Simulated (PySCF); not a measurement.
Input for PySCF:
```python
from pyscf import gto, scf, mp

mol = gto.M(
    atom='''
B    -0.851037    0.060965   -0.059266
N     0.704006   -0.076802    0.021988
H    -1.310669   -0.658179   -0.862416
H    -1.210109    1.215258   -0.097623
H    -1.371797    0.056648    1.032333
H     0.958971   -1.043415    0.247455
H     1.138764    0.537814    0.714400
H     1.121981    0.124665   -0.891736
''',
    basis='def2-svp',
    charge=3,
    spin=1,
    verbose=5,
)

mf = scf.UHF(mol)
mf.kernel()

pt = mp.MP2(mf)
pt.kernel()
print('E(MP2) = %.10f' % pt.e_tot)
```

### Question
Predict the total energy from MP2/def2-SVP in PySCF.

### Answer
-80.8101 Eh

### Question
Give the MP2 correlation energy at the level MP2/def2-SVP.

### Answer
-0.2566 Eh

### Question
What SCF-reference Mulliken (on the basis functions themselves) charges in atom order does MP2/def2-SVP give?

### Answer
B1 0.40, N2 -0.05, H3 0.46, H4 0.57, H5 0.57, H6 0.35, H7 0.35, H8 0.35

### Question
What is the computed SCF-reference <S^2> (MP2/def2-SVP)?

### Answer
0.754

### Question
Predict the SCF-reference HOMO energy from MP2/def2-SVP.

### Answer
-38.55 eV

### Question
What is the computed number of basis functions (MP2/def2-SVP)?

### Answer
58

These values belong to the state on which the SCF converged, which isn't shown to be the lowest.
